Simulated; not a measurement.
All-electron atom: Tm3+ in [Xe] 4f12.

Calculated with a radial shooting solver on a logarithmic mesh with Libxc functionals: Dirac Kohn-Sham, LDA (Slater exchange, Perdew-Zunger correlation), spin-unpolarised, spherical densities, finite nucleus; open shells fill j = l - 1/2 first; Fermi nuclear charge, rms radius 5.2256 fm.

Energy parts (hartree):
| part | energy |
|---|---|
| total | -13570.5947 |
| kinetic | 15019.5176 |
| electron-nucleus | -33563.3598 |
| Hartree | 5250.5277 |
| exchange-correlation | -277.2802 |

Orbitals (lengths in bohr, moments of r in powers of bohr; r(90%) holds 90 % of the orbital's charge):
[
 {"orbital": "1s1/2", "occ.": "2", "eigenvalue (hartree)": "-2174.950", "r(90%)": "0.0363", "<r>": "0.02003", "small-component weight": "6.68e-02"},
 {"orbital": "2s1/2", "occ.": "2", "eigenvalue (hartree)": "-367.8197", "r(90%)": "0.131", "<r>": "0.08436", "small-component weight": "1.49e-02"},
 {"orbital": "2p1/2", "occ.": "2", "eigenvalue (hartree)": "-350.8238", "r(90%)": "0.116", "<r>": "0.07010", "small-component weight": "1.50e-02"},
 {"orbital": "2p3/2", "occ.": "4", "eigenvalue (hartree)": "-314.8462", "r(90%)": "0.126", "<r>": "0.07749", "small-component weight": "1.37e-02"},
 {"orbital": "3s1/2", "occ.": "2", "eigenvalue (hartree)": "-83.61674", "r(90%)": "0.324", "<r>": "0.2208", "small-component weight": "4.83e-03"},
 {"orbital": "3p1/2", "occ.": "2", "eigenvalue (hartree)": "-76.10798", "r(90%)": "0.316", "<r>": "0.2104", "small-component weight": "4.78e-03"},
 {"orbital": "3p3/2", "occ.": "4", "eigenvalue (hartree)": "-68.51456", "r(90%)": "0.336", "<r>": "0.2243", "small-component weight": "4.42e-03"},
 {"orbital": "3d3/2", "occ.": "4", "eigenvalue (hartree)": "-55.63511", "r(90%)": "0.308", "<r>": "0.1974", "small-component weight": "4.30e-03"},
 {"orbital": "3d5/2", "occ.": "6", "eigenvalue (hartree)": "-53.97415", "r(90%)": "0.313", "<r>": "0.2017", "small-component weight": "4.20e-03"},
 {"orbital": "4s1/2", "occ.": "2", "eigenvalue (hartree)": "-17.44640", "r(90%)": "0.716", "<r>": "0.4977", "small-component weight": "1.57e-03"},
 {"orbital": "4p1/2", "occ.": "2", "eigenvalue (hartree)": "-14.42464", "r(90%)": "0.737", "<r>": "0.5058", "small-component weight": "1.48e-03"},
 {"orbital": "4p3/2", "occ.": "4", "eigenvalue (hartree)": "-12.69903", "r(90%)": "0.783", "<r>": "0.5379", "small-component weight": "1.35e-03"},
 {"orbital": "4d3/2", "occ.": "4", "eigenvalue (hartree)": "-7.71112", "r(90%)": "0.848", "<r>": "0.5639", "small-component weight": "1.16e-03"},
 {"orbital": "4d5/2", "occ.": "6", "eigenvalue (hartree)": "-7.39637", "r(90%)": "0.865", "<r>": "0.5752", "small-component weight": "1.13e-03"},
 {"orbital": "4f5/2", "occ.": "6", "eigenvalue (hartree)": "-1.34823", "r(90%)": "1.27", "<r>": "0.7421", "small-component weight": "7.09e-04"},
 {"orbital": "4f7/2", "occ.": "6", "eigenvalue (hartree)": "-1.30134", "r(90%)": "1.30", "<r>": "0.7553", "small-component weight": "6.92e-04"},
 {"orbital": "5s1/2", "occ.": "2", "eigenvalue (hartree)": "-3.08610", "r(90%)": "1.74", "<r>": "1.208", "small-component weight": "3.29e-04"},
 {"orbital": "5p1/2", "occ.": "2", "eigenvalue (hartree)": "-2.24076", "r(90%)": "1.97", "<r>": "1.344", "small-component weight": "2.64e-04"},
 {"orbital": "5p3/2", "occ.": "4", "eigenvalue (hartree)": "-2.00843", "r(90%)": "2.11", "<r>": "1.442", "small-component weight": "2.30e-04"}
]

The highest occupied level is 4f7/2 at -35.411 eV. The electron density at the nucleus is 9.458e+05 e/bohr^3. For comparison, the ionisation energy in NIST's Atomic Spectra Database is 42.41 eV (semi-empirical). In exact Kohn-Sham theory the highest level is minus the ionisation energy, but local and semilocal functionals leave it too shallow, through self-interaction and a potential that decays too fast; potentials with the right tail come closer. Summed over all electrons, <r^2> = 32.79 bohr^2, which gives a Langevin (diamagnetic) susceptibility term of -26 x 10^-6 cm^3/mol. The density falls to 0.001 e/bohr^3 at r = 3.10 bohr.

Beside tabulated values, note that spin-unpolarised runs miss the spin-polarisation part of the exchange energy of open shells.

The run behind this needed 0.17 s of wall time on one thread of Intel Xeon Platinum 8488C. The host was shared, so the time is rough.
